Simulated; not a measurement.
Rn8+, configuration [Xe] 4f14 5d10 (the NIST ground configuration). Calculated with a radial shooting solver on a logarithmic mesh with Libxc functionals: scalar-relativistic Kohn-Sham, r2SCAN, spin-unpolarised, spherical densities, finite nucleus; meta-GGA in the generalised Kohn-Sham scheme; Fermi nuclear charge, rms radius 5.6915 fm.

Unscreened Slater integrals over Kohn-Sham orbitals (cm^-1). Empty in this configuration: 6s.

integral,value
"F0(5d,5d)",190760
"F2(5d,5d)",101810
"F4(5d,5d)",69175
"F0(5d,5p)",206350
"F2(5d,5p)",107780
"G1(5d,5p)",133550
"G3(5d,5p)",84100
"F0(5d,5s)",214840
"G2(5d,5s)",92907
"F0(5d,4f)",241770
"F2(5d,4f)",63437
"F4(5d,4f)",30533
"G1(5d,4f)",18723
"G3(5d,4f)",19124
"G5(5d,4f)",15785
"F0(5d,6s)",141970
"G2(5d,6s)",27535
"F0(5p,5p)",227800
"F2(5p,5p)",123470
"F0(5p,5s)",240330
"G1(5p,5s)",160820
"F0(5p,4f)",280490
"F2(5p,4f)",87132
"G2(5p,4f)",28817
"G4(5p,4f)",25714
"F0(5p,6s)",147040
"G1(5p,6s)",14056
"F0(5s,5s)",256090
"F0(5s,4f)",308860
"G3(5s,4f)",37449
"F0(5s,6s)",149870
"G0(5s,6s)",8615.5
"F0(4f,4f)",491060
"F2(4f,4f)",250070
"F4(4f,4f)",160710
"F6(4f,4f)",116780
"F0(4f,6s)",160720
"G3(4f,6s)",6312.4
"F0(6s,6s)",122540

The calculation behind this took 0.16 s of wall time on one thread (processor not recorded).
